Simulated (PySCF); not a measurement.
Geometry:
```csv
atom,x (Å),y (Å),z (Å)
Ga1,-0.008,0.001,-2.666
N2,0.010,-0.026,-0.539
C3,1.027,0.522,0.132
C4,1.057,0.561,1.521
C5,-0.007,0.008,2.229
C6,-1.062,-0.565,1.522
C7,-1.013,-0.562,0.133
H8,1.836,0.933,-0.477
H9,1.906,1.017,2.033
H10,-0.013,0.021,3.321
H11,-1.914,-1.012,2.036
H12,-1.808,-1.003,-0.474
H13,1.558,0.039,-2.903
H14,-0.810,1.345,-2.914
H15,-0.793,-1.354,-2.908
```

Geometry: PBE0-D3(BJ)/def2-SVP; GIAO shifts from PySCF 2.14.0 with density-fitted response routines, gas phase, non-relativistic, averaged over equivalent atoms.

At B3LYP/pcSseg-1 (pcSseg-2 on Ga) (205 basis functions, 100 s wall time (86 s CPU) on 1 thread of an Intel Xeon, shared host):
| atoms | δ (ppm) |
| --- | --- |
| Ga1 | 330.7 |
| N2 | 309.4 |
| C3/C7 | 155.7 |
| C5 | 144.9 |
| C4/C6 | 130.4 |
| H8/H12 | 8.85 |
| H10 | 7.78 |
| H9/H11 | 7.35 |
| H13/H14/H15 | 4.79 |

Chemical shifts δ = σref − σ; [Ga(H2O)6]3+ for ⁷¹Ga (σ = 1798.95 ppm); NH3 for ¹⁵N (σ = 263.54 ppm); ¹³C (σ = 179.24 ppm) and ¹H (σ = 31.38 ppm) vs TMS, all at this level.

Question: What do these become at PBE0/pcSseg-1 (pcSseg-2 on Ga)?

Answer: 
```
      atoms  δ at PBE0/pcSseg-1 (pcSseg-2 on Ga)  change
        Ga1                                324.6    -6.1
         N2                                303.6    -5.8
      C3/C7                                155.3    -0.4
         C5                                144.7    -0.2
      C4/C6                                129.9    -0.5
     H8/H12                                 8.96   +0.11
        H10                                 7.92   +0.14
     H9/H11                                 7.49   +0.14
H13/H14/H15                                 4.83   +0.04
```

δ = σ(ref) − σ, references computed at the same level: ⁷¹Ga (1817.03 ppm) against [Ga(H2O)6]3+; NH3 for ¹⁵N (265.67 ppm); TMS for ¹³C (184.41 ppm) and ¹H (31.27 ppm).

The largest change is at Ga1 (Ga bonded to N, 3 H). Cost: 205 basis functions, 2.3 min wall time (2.1 min CPU) on 1 thread of an Intel Xeon, shared host. The order of the carbon signals is the same at both levels.

Relativistic effects, spin–orbit coupling among them, are left out; they matter for Ga and for the light atoms bonded to it. Experimental scales use liquid or dissolved standards, which lie at an offset from isolated NH3 (liquid NH3: subtract about 20 ppm). Unscaled 15N shifts of sp2 nitrogen come out 20 to 40 ppm too high even then.
